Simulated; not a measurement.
All-electron atom: Ar V in [Ne] 3s2 3p2. Method: non-relativistic Kohn-Sham, PBE, spin-polarised, spherical densities, point nucleus; open shells are filled with parallel spins first; computed with a radial shooting solver on a logarithmic mesh with Libxc functionals.

Local quantities along the radius. ELF = 1/(1 + alpha^2) is the electron localisation function; alpha = (tau - tau_W)/tau_unif compares the Pauli kinetic energy density with that of the uniform gas (summed over spins).

r (bohr),ELF,alpha
0.006326,1.000,0.01271
0.007132,1.000,0.01322
0.008042,1.000,0.01381
0.008995,1.000,0.01447
0.01014,1.000,0.01531
0.01143,1.000,0.01631
0.01279,1.000,0.01743
0.01442,1.000,0.01888
0.01626,1.000,0.02067
0.01819,0.999,0.02273
0.0205,0.999,0.02549
0.02293,0.999,0.02875
0.02586,0.999,0.03324
0.02916,0.998,0.03914
0.03261,0.998,0.04647
0.03677,0.997,0.05712
0.04146,0.995,0.07203
0.04637,0.992,0.09173
0.05228,0.985,0.1224
0.05895,0.972,0.1686
0.06593,0.948,0.2338
0.07434,0.896,0.3411
0.08315,0.804,0.4943
0.09375,0.647,0.7382
0.1057,0.464,1.075
0.1182,0.328,1.433
0.1333,0.250,1.734
0.1503,0.239,1.782
0.1681,0.288,1.571
0.1895,0.403,1.216
0.212,0.547,0.9102
0.239,0.688,0.6729
0.2695,0.784,0.5243
0.3015,0.835,0.4441
0.3399,0.860,0.4032
0.3832,0.860,0.4027
0.4286,0.833,0.4478
0.4833,0.746,0.5839
0.5449,0.545,0.9144
0.6095,0.293,1.554
0.6872,0.137,2.514
0.7686,0.113,2.807
0.8667,0.203,1.982
0.9771,0.473,1.054
1.093,0.738,0.5951
1.232,0.863,0.3992
1.389,0.893,0.3469
1.554,0.883,0.3647
1.752,0.836,0.4421
1.976,0.735,0.6008
2.21,0.564,0.8784
2.491,0.319,1.460
2.787,0.129,2.596
3.142,0.033,5.420
3.543,0.006,12.97
3.963,0.001,33.53
4.468,0.000,108.9

On this mesh the ELF has minima near r = 0.15, 0.77 bohr, which separate the shells, and maxima near 0.38 (0.86), 1.4 (0.89).

Run time: the calculation behind this took 0.14 s on one thread (processor not recorded).
